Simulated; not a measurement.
Reaction (formal exchange of groups at the In–C bond): `C=[C](F)[InH2]` + `COC(=N)O` → `N=C(O)[O][InH2]` + `C=C(C)F`

Isolated molecules relaxed with PBE0-D4/def2-TZVP; ΔE leaves out vibrations. CBS: MP2 limit from def2 TZ/QZ plus the TZ coupled-cluster correction, frozen cores. Elements past krypton have def2 core potentials. For In outer-core shells are correlated without core-valence functions, which leaves a few kJ/mol of doubt a bond. Each species was taken in one conformer, which may not be the lowest.

`C=[C](F)[InH2]`:

Cartesian coordinates in Å:
```
C -0.450 -1.196 -0.788
C 0.103 0.005 -0.677
F 0.557 0.601 -1.807
In 0.337 1.082 1.174
H -0.544 -1.700 -1.745
H -0.821 -1.697 0.097
H -0.264 0.276 2.570
H 1.081 2.629 1.176
```

`COC(=N)O`:

```xyz
10

C    -0.249   -0.866    1.117
O     0.454    0.298    0.737
C     0.315    0.688   -0.533
N    -0.354    0.184   -1.479
O     1.044    1.792   -0.704
H    -0.019   -1.027    2.168
H     0.080   -1.733    0.536
H    -1.329   -0.731    0.999
H    -0.861   -0.650   -1.213
H     0.920    2.044   -1.627
```

`N=C(O)[O][InH2]`:

Cartesian coordinates in Å:
```
N 1.443 0.568 0.359
C 0.458 0.780 -0.420
O 0.519 1.811 -1.281
O -0.688 0.149 -0.561
In -1.324 -1.455 0.495
H 1.293 -0.231 0.964
H 1.378 2.222 -1.123
H -2.859 -1.853 -0.104
H -0.219 -1.991 1.672
```

`C=C(C)F`:

Z-matrix (Å, degrees):
```
C
C 1 1.480
H 1 1.093 2 110.3
H 1 1.093 2 110.3 3 118.5
H 1 1.089 2 110.7 3 -120.7
F 2 1.347 1 111.9 3 -59.2
C 2 1.321 1 128.8 3 120.8
H 7 1.082 2 120.9 1 180.0
H 7 1.080 2 120.0 1 -0.0
```

| species | HF/def2-QZVPP energy (Eh) |
| --- | --- |
| `C=[C](F)[InH2]` | -366.72951 |
| `COC(=N)O` | -282.94900 |
| `N=C(O)[O][InH2]` | -433.70169 |
| `C=C(C)F` | -216.03111 |

(1) Work out ΔE.

Largest T1 diagnostic among the species: 0.016.

## Answers

(1) ΔE = (-433.70169) + (-216.03111) − (-366.72951) − (-282.94900) = -0.05429 Eh = -34.1 kcal/mol. CCSD(T)/CBS gives -34.2 kcal/mol.

At CCSD(T), def2-SVP lies +1.5 kcal/mol from the extrapolated value and def2-TZVPP +1.9 kcal/mol. From BLYP to BHLYP (50 % exact exchange), in def2-TZVPP and without D4, ΔE moves by −1.5 kcal/mol.

Wall times of runs on species here (8 to 10 atoms): PBE0-D4/def2-TZVPP single point (4 runs), 1.4 to 3.7 s each on 2 to 4 threads; MP2/def2-QZVPP single point (4 runs), 2.8 to 20 s each on 2 to 4 threads, plus one NVIDIA H100 GPU for one of the runs; PBE0-D4/def2-TZVP relaxation (4 runs), 9.5 to 42 s each on 2 to 4 threads, plus one NVIDIA H100 GPU for one of the runs; PBE0-D4/def2-TZVP vibrational analysis (4 runs), 53 s to 2.5 min each on 2 to 4 threads, plus one NVIDIA H100 GPU for one of the runs. They ran on various AMD EPYC and Arm Neoverse processors. The hosts and some GPUs were shared with other jobs. The program was a development build.
